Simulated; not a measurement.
Reactions of `OC(Cl)[SiH2]Cl`.

Calculated with an electronic-structure code (gas phase, PBE0-D4/def2-TZVP geometries, no zero-point term in ΔE). CCSD(T)/CBS is the MP2 limit (def2-TZVPP, def2-QZVPP) plus CCSD(T) − MP2 in def2-TZVPP, frozen cores. This one scheme is used for every species, atoms too. For atomizations the MP2-based limit and the directly extrapolated one differ by several kJ/mol either way, and by 10 to 25 for some Ge, Se and Sn compounds, so smaller differences from it don't rank the levels. DFT in def2-TZVPP. No spin–orbit coupling; open shells (•) take unrestricted orbitals. Spin–orbit coupling would lower the free atoms: a little for C, Cl, O, Si. def2 core potentials past Kr. Bonds to I are less sure, by a few kJ/mol each and by 10 to 20 or more in all where they break to atoms, as the def2 sets lack core-valence functions. One conformer a species, not always the lowest.

| reaction | CCSD(T)/def2-SVP (eV) | LDA (SPW92) (eV) | MP2/CBS(def2) (eV) |
| --- | --- | --- | --- |
| `OC(Cl)[SiH2]Cl` + `[AlH2][I]` → `[AlH2][SiH2]Cl` + `OC(Cl)I` | 2.13 | 1.90 | 2.14 |
| `OC(Cl)[SiH2]Cl` + CH₄ → `CC(Cl)[SiH2]Cl` + H₂O | -0.34 | -0.31 | -0.58 |
| `OC(Cl)[SiH2]Cl` + NH₃ → `N[SiH2]C(O)Cl` + HCl | 0.33 | 0.29 | 0.43 |
| `OC(Cl)[SiH2]Cl` + H₂ → `OC([SiH3])Cl` + HCl | 0.63 | 0.82 | 0.92 |
| `OC(Cl)[SiH2]Cl` + H₂ → `OC[SiH2]Cl` + HCl | -0.75 | -0.55 | -0.62 |
| `OC(Cl)[SiH2]Cl` + `C#C` → `C#CC(O)Cl` + `[SiH3]Cl` | 0.03 | 0.11 | 0.18 |
| `OC(Cl)[SiH2]Cl` + H₂ → `ClC[SiH2]Cl` + H₂O | -0.93 | -0.84 | -1.14 |
| `OC(Cl)[SiH2]Cl` → C• + 2 Cl• + 4 H• + O• + Si• | 28.81 | 36.12 | 31.96 |
| `OC(Cl)[SiH2]Cl` + HCl → `OC(Cl)Cl` + `[SiH3]Cl` | 0.43 | 0.44 | 0.48 |
| `OC(Cl)[SiH2]Cl` + H₂S → `OC(Cl)[SiH2]S` + HCl | 0.29 | 0.20 | 0.30 |

Problem. Give the CCSD(T)/CBS values in the same order. (Estimate.)

Solution. The calculation gave: 2.05, -0.52, 0.40, 0.81, -0.68, 0.20, -1.12, 31.20, 0.48, 0.30 eV.

Largest T1 diagnostic: 0.013, for `C#C`.

Wall-clock times of runs on species here (2 to 11 atoms): CCSD(T)/def2-SVP single point (20 runs), 0.1 to 6 s each; PBE0-D4/def2-TZVPP single point (20 runs), 0.05 to 7.5 s each; CCSD(T)/def2-QZVPP single point (9 runs), 0.15 to 24 s each; PBE0-D4/def2-TZVP relaxation (20 runs), 0.15 to 58 s each; CCSD(T)/def2-TZVPP single point (20 runs), 0.1 s to 3.2 min each; PBE0-D4/def2-TZVP vibrational analysis (20 runs), 0.15 s to 4 min each. They ran on 2 to 4 threads of various AMD EPYC, Arm Neoverse and Intel Xeon processors (where recorded). Some hosts were shared, so the times are rough. The program was a development build.
